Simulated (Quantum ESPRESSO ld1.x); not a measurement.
Results of a calculation; reference values are marked as such.
Q: These are the eigenvalues of the occupied orbitals of an atom or ion with whole-number occupations (eV). Level of theory: scalar-relativistic Kohn-Sham, revPBE, spin-unpolarised, spherical densities, point nucleus (ld1.x of Quantum ESPRESSO 7.5).

| orbital | eigenvalue |
|---|---|
| 1s | -144844 |
| 2s | -34604.1 |
| 2p | -29663.1 |
| 3s | -14081.1 |

Which element is it, and in what charge state? The configuration may be excited.

A: Z = 98, californium, charge +86: Cf86+ in [Ne] 3s2. The list shows which subshells hold electrons but not how many an open one holds; the 1s level, -5322.9 hartree, gives Z - s = 103.2 by -(Z - s)^2/2, which with screening and relativity narrows Z to a few neighbours, and the depths of the outer levels then fix element, charge and occupations together.

The run behind this needed 0.64 s on one thread of Intel Xeon at 2.6 GHz. The host was shared, so the time is rough.
